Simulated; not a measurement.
All-electron atom: the radon ion Rn+ in [Xe] 4f14 5d9 6s2 6p6 (not the ground configuration). Calculated with a radial shooting solver on a logarithmic mesh with Libxc functionals: Dirac Kohn-Sham, PBE, spin-unpolarised, spherical densities, finite nucleus; open shells fill j = l - 1/2 first; Fermi nuclear charge, rms radius 5.6915 fm.

Unscreened Slater integrals over Kohn-Sham orbitals (cm^-1). Large and small components are both included.

integral,value
"F0(6p3/2,6p3/2)",84070
"F2(6p3/2,6p3/2)",45662
"F0(6p3/2,6p1/2)",88881
"G2(6p3/2,6p1/2)",46370
"F0(6p3/2,6s1/2)",93790
"G1(6p3/2,6s1/2)",55322
"F0(6p3/2,5d5/2)",103770
"F2(6p3/2,5d5/2)",32491
"G1(6p3/2,5d5/2)",10218
"G3(6p3/2,5d5/2)",9395.8
"F0(6p1/2,6p1/2)",94964
"F0(6p1/2,6s1/2)",101390
"G1(6p1/2,6s1/2)",68428
"F0(6p1/2,5d5/2)",115250
"G3(6p1/2,5d5/2)",14500
"F0(6s1/2,6s1/2)",109710
"F0(6s1/2,5d5/2)",129430
"G2(6s1/2,5d5/2)",25021
"F0(5d5/2,5d5/2)",183870
"F2(5d5/2,5d5/2)",97204
"F4(5d5/2,5d5/2)",65694

Run time: the calculation behind this took 0.27 s on one thread of Intel Xeon Platinum 8259CL. The host was shared with other jobs, which can slow a run.
